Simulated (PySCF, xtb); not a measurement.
Ge(H)2(Cl)(Et) (C₂H₇ClGe), SMILES C[CH2][GeH2][Cl].

GFN2-xTB run with xtb at its own geometry gives an orbital gap of 7.44 eV and a dipole moment of 2.09 D.

The structure is a stationary point at PBE0-D3(BJ)/def2-SVP. One conformer was computed; it need not be the lowest.

Task: What does PySCF with B3LYP/def2-TZVP give? (The exact figures need the calculation; the answer reports its results.)

Result: gap 7.86 eV (levels -8.04 and -0.18 eV), dipole 2.49 D.
